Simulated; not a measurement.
CH7AlO2S (SMILES S.[CH3][Al]([OH])[OH]), singlet, geometry from GFN2-xTB (such geometries of metal compounds can be far from the true shape), with bond 12-10 at 1.8 times its length; the program with CASSCF(2,4)/6-31G.

Input for the program:
Input:
```yaml
crystal:
  periodic: [false, false, false]
  atoms:
    - {symbol: Al, position_ang: [0.54057735, 0.48926664, 0.11128277]}
    - {symbol: C, position_ang: [1.73300877, -0.22029669, -1.32203896]}
    - {symbol: H, position_ang: [2.04638451, -1.25176550, -1.15946850]}
    - {symbol: H, position_ang: [2.64769896, 0.37092516, -1.37940539]}
    - {symbol: H, position_ang: [1.27907633, -0.17277592, -2.31205536]}
    - {symbol: O, position_ang: [0.74218355, -0.08356539, 1.65982019]}
    - {symbol: H, position_ang: [1.05606940, -0.26899433, 2.53084291]}
    - {symbol: O, position_ang: [-0.36783618, 1.84937439, -0.14333127]}
    - {symbol: H, position_ang: [-0.75927011, 2.65775524, -0.43245871]}
    - {symbol: S, position_ang: [-1.49082029, -1.12620932, -0.26149353]}
    - {symbol: H, position_ang: [-0.87386449, -2.01724815, 0.50346440]}
    - {symbol: H, position_ang: [-2.34129640, 0.06629698, 1.62511756]}
basis:
  gaussian:
    orbitals: 6-31G
hamiltonian:
  xc: hf
magnetization: {spin_polarized: false}
correlation: {active_space: {window: {electrons: 2, orbitals: 4}}}
```

Question: What does the program print? Leave out banner, timings and long lists.

Answer: 
```
Functional definition: HF
781 factors; integrals over basis functions are off by at most 2.8e-4 eV
mean field evaluation 1: about -22604.6232 eV, gradient 5.4e1 eV
mean field evaluation 2: about -22604.6278 eV, gradient 5.4e1 eV
mean field evaluation 4: about -22610.8447 eV, gradient 2.9e0 eV
mean field evaluation 8: about -22610.8943 eV, gradient 9.5e-2 eV
mean field -22610.89457610 eV, -830.9350494568 hartree, gradient 3.0e-6 eV, S^2 0.000000; 0 other end points of the search recorded, 0 dependent functions left out
reference -22610.89457610 eV, -830.9350494568 hartree; 29, 29 occupied and 38, 38 virtual orbitals, 781 factors
state -22612.83211340 eV, -831.0062526392 hartree
Total energy: -22612.83211340 eV, -831.0062526392 hartree
```
